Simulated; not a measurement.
Sg XIII, 94 electrons, occupied as [Rn] 5f8.

Method: non-relativistic Kohn-Sham, TPSS, spin-polarised, spherical densities, point nucleus; open shells are filled with parallel spins first (spin-orbit coupling, left out, can overturn this in heavy ions); meta-GGA in the generalised Kohn-Sham scheme; relativity is left out, which matters for an element this heavy; computed with a radial shooting solver on a logarithmic mesh with Libxc functionals.

Energy parts (Ry):
| part | energy |
|---|---|
| total | -71763.0164 |
| kinetic | 71751.5175 |
| electron-nucleus | -168630.4843 |
| Hartree | 26193.7072 |
| exchange-correlation | -1077.7568 |

Orbitals (lengths in bohr, moments of r in powers of bohr; r(90%) holds 90 % of the orbital's charge):
| orbital | occ. | eigenvalue (Ry) | r(90%) |
|---|---|---|---|
| 1s down | 1 | -9930.618 | 0.0253 |
| 1s up | 1 | -9930.618 | 0.0253 |
| 2s up | 1 | -1786.858 | 0.0907 |
| 2s down | 1 | -1786.850 | 0.0907 |
| 2p up | 3 | -1737.083 | 0.0804 |
| 2p down | 3 | -1737.078 | 0.0804 |
| 3s up | 1 | -485.0067 | 0.212 |
| 3s down | 1 | -484.8560 | 0.212 |
| 3p up | 3 | -459.9680 | 0.205 |
| 3p down | 3 | -459.8298 | 0.205 |
| 3d up | 5 | -413.3333 | 0.183 |
| 3d down | 5 | -413.2305 | 0.183 |
| 4s up | 1 | -144.5813 | 0.431 |
| 4s down | 1 | -144.5433 | 0.431 |
| 4p up | 3 | -132.4364 | 0.432 |
| 4p down | 3 | -132.3906 | 0.431 |
| 4d up | 5 | -109.7091 | 0.430 |
| 4d down | 5 | -109.6432 | 0.429 |
| 4f up | 7 | -77.87536 | 0.413 |
| 4f down | 7 | -77.75658 | 0.413 |
| 5s up | 1 | -45.98625 | 0.835 |
| 5s down | 1 | -45.57192 | 0.834 |
| 5p up | 3 | -40.77552 | 0.862 |
| 5p down | 3 | -40.35191 | 0.861 |
| 5d up | 5 | -31.36153 | 0.926 |
| 5d down | 5 | -30.92526 | 0.927 |
| 5f up | 7 | -19.42438 | 1.08 |
| 5f down | 1 | -18.99641 | 1.09 |
| 6s up | 1 | -17.88469 | 1.60 |
| 6s down | 1 | -17.71085 | 1.61 |
| 6p up | 3 | -15.92805 | 1.69 |
| 6p down | 3 | -15.78166 | 1.70 |
| 6d up | 0 | -12.57957 | 1.92 |
| 6d down | 0 | -12.47719 | 1.93 |
| 7s up | 0 | -9.38149 | 2.77 |
| 7s down | 0 | -9.32105 | 2.79 |

The highest occupied level is 6p down at -214.72 eV. Spin moment in Bohr magnetons: 6.

Cost: the calculation behind this took 0.27 s of wall time on one thread (processor not recorded).
